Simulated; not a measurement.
All-electron atom: the polonium ion Po+ in [Hg] 6p3.

All-electron calculation, non-relativistic Kohn-Sham, PBEsol, spin-polarised, spherical densities, point nucleus; open shells are filled with parallel spins first (spin-orbit coupling, left out, can overturn this in heavy ions); relativity is left out, which matters for an element this heavy. Program: a radial shooting solver on a logarithmic mesh with Libxc functionals.

Energy parts (hartree):
part                       energy
total                 -20675.2566
kinetic                20670.1820
electron-nucleus      -49149.1828
Hartree                 8175.7543
exchange-correlation    -372.0100

Orbitals (lengths in bohr, moments of r in powers of bohr; <r^-3> diverges for s and p1/2; r(90%) holds 90 % of the orbital's charge):
orbital  occ.  eigenvalue (hartree)  r(90%)  <r^-3>      <r>   <1/r>
1s up       1             -3052.417  0.0320       -  0.01802   83.43
1s down     1             -3052.415  0.0320       -  0.01802   83.43
2s up       1             -517.7176   0.116       -  0.07569   19.70
2s down     1             -517.7169   0.116       -  0.07569   19.70
2p up       3             -499.1139   0.103   21150  0.06390   19.74
2p down     3             -499.1126   0.103   21150  0.06390   19.74
3s up       1             -125.1161   0.277       -   0.1900   7.681
3s down     1             -125.1151   0.277       -   0.1900   7.681
3p up       3             -116.2039   0.269    4678   0.1806   7.641
3p down     3             -116.2026   0.269    4678   0.1806   7.641
3d up       5             -99.55043   0.242   841.2   0.1572   7.581
3d down     5             -99.54927   0.242   841.2   0.1572   7.581
4s up       1             -28.75063   0.590       -   0.4133   3.404
4s down     1             -28.74870   0.590       -   0.4132   3.404
4p up       3             -24.79704   0.599    1143   0.4151   3.321
4p down     3             -24.79496   0.599    1143   0.4151   3.321
4d up       5             -17.47690   0.619   184.7   0.4172   3.152
4d down     5             -17.47470   0.618   184.7   0.4172   3.152
4f up       7              -7.50010   0.660   43.53   0.4204   2.859
4f down     7              -7.49773   0.660   43.54   0.4203   2.860
5s up       1              -5.33159    1.28       -   0.9023   1.483
5s down     1              -5.32622    1.28       -   0.9020   1.483
5p up       3              -3.95837    1.38   226.6   0.9609   1.381
5p down     3              -3.95250    1.38   226.7   0.9600   1.382
5d up       5              -1.69000    1.72   26.21    1.158   1.130
5d down     5              -1.67792    1.71   26.49    1.150   1.136
6s up       1              -0.79746    3.25       -    2.264  0.5586
6s down     1              -0.72391    3.25       -    2.247  0.5665
6p up       3              -0.50644    3.87   24.05    2.661  0.4711
6p down     0              -0.42868    3.97   24.28    2.692  0.4695

The highest occupied level is 6p up at -13.781 eV. Summed over all electrons, <r^2> = 65.82 bohr^2, which gives a Langevin (diamagnetic) susceptibility term of -52.1 x 10^-6 cm^3/mol. The electron density at the nucleus is 4.261e+05 e/bohr^3. Virial ratio -V/T = 2.00025. For comparison, the ionisation energy in NIST's Atomic Spectra Database is 19 eV (semi-empirical). In exact Kohn-Sham theory the highest level is minus the ionisation energy, but local and semilocal functionals leave it too shallow, through self-interaction and a potential that decays too fast; potentials with the right tail come closer.

The run behind this took 0.33 s (wall time) on one thread (processor not recorded).
